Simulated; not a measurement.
Isolated molecules relaxed with PBE0-D4/def2-TZVP; ΔE leaves out vibrations. CCSD(T)/CBS is the MP2 limit (def2-TZVPP, def2-QZVPP) plus CCSD(T) − MP2 in def2-TZVPP, frozen cores. DFT in def2-TZVPP. B3LYP here is the variant with VWN-RPA as its local correlation; programs differ in this. For Ge, K outer-core shells are correlated without core-valence functions, which leaves a few kJ/mol of doubt a bond. Scalar relativity is left out up to krypton. One conformer a species, not always the lowest.

Consider the redistribution: `C[N](C)[Ge][Cl]` + `C[N](C)[K]` → `C[N](C)[Ge][N](C)C` + `[Cl][K]`.

`C[N](C)[Ge][Cl]`:

Z-matrix (Å, degrees):
```
C
N 1 1.441
H 1 1.098 2 110.7
H 1 1.088 2 110.6 3 -120.5
H 1 1.097 2 110.7 3 119.1
C 2 1.445 1 113.2 3 -59.6
Ge 2 1.823 1 130.3 3 120.4
H 6 1.094 2 110.6 1 180.0
H 6 1.097 2 111.2 1 -60.1
H 6 1.097 2 111.2 1 60.0
Cl 7 2.214 2 99.6 1 -0.0
```

`C[N](C)[K]`:

Z-matrix (Å, degrees):
```
C
K 1 3.439
N 1 1.427 2 34.8
H 1 1.114 2 126.3 3 79.7
H 1 1.101 2 76.8 3 -179.9
H 1 1.114 2 126.4 3 -79.5
C 2 3.443 1 39.4 3 -0.0
H 7 1.114 2 126.3 1 -79.5
H 7 1.101 2 77.0 1 179.9
H 7 1.114 2 126.4 1 79.4
```

`C[N](C)[Ge][N](C)C`:

Cartesian coordinates in Å:
```
C -0.129 0.915 1.637
N 0.996 0.787 0.750
C 2.238 1.204 1.351
Ge 1.026 0.377 -1.049
N -0.520 -0.612 -1.237
C -1.046 -0.765 -2.570
C -1.216 -1.409 -0.262
H -0.108 0.182 2.458
H -0.137 1.912 2.098
H -1.067 0.794 1.095
H 2.166 2.221 1.762
H 2.539 0.539 2.173
H 3.043 1.194 0.611
H -2.066 -0.364 -2.657
H -0.421 -0.229 -3.290
H -1.083 -1.822 -2.871
H -0.671 -1.435 0.681
H -2.234 -1.043 -0.062
H -1.313 -2.445 -0.618
```

`[Cl][K]`:

```xyz
2

Cl   -0.131    1.228    0.526
K     0.131   -1.228   -0.526
```

CCSD(T)/CBS gives -154.7 kJ/mol.

Question: Another level gave -145.5 kJ/mol. Which?
A. revPBE/def2-TZVPP
B. B2PLYP/def2-TZVPP
C. B3LYP/def2-TZVPP
D. r2SCAN0-D4/def2-TZVPP

Answer: B. B2PLYP -145.5, r2SCAN0-D4 -156.3, B3LYP -137.5, revPBE -122.4 kJ/mol.

Largest T1 diagnostic among the species: 0.014.

The D4 term adds −7.6 kJ/mol with B3LYP and −4.7 kJ/mol with PBE0; it sums over pairs of atoms, weighted by their polarisabilities, and B3LYP, whose exchange is more repulsive, gets the larger term. At CCSD(T), def2-SVP lies +11.3 kJ/mol from the extrapolated value and def2-TZVPP +0.5 kJ/mol.

CCSD(T)/CBS has its own doubt, a few kJ/mol and more with outer-core shells, so smaller differences from it don't rank the levels.

Wall times of runs on species here (2 to 19 atoms): CCSD(T)/def2-QZVPP single point, 4.1 s on 2 threads; r2SCAN0-D4/def2-TZVPP single point (4 runs), 1.4 to 14 s each on 2 to 4 threads, plus one NVIDIA H100 GPU for one of the runs; MP2/def2-QZVPP single point (3 runs), 13 to 67 s each on 2 to 4 threads, plus one NVIDIA H100 GPU for one of the runs; PBE0-D4/def2-TZVP vibrational analysis (3 runs), 13 s to 8.3 min each on 2 to 4 threads. They ran on AMD EPYC 7R13 or Intel Xeon at 2.5 GHz (where recorded). Some hosts and some GPUs were shared with other jobs. The program was a development build.
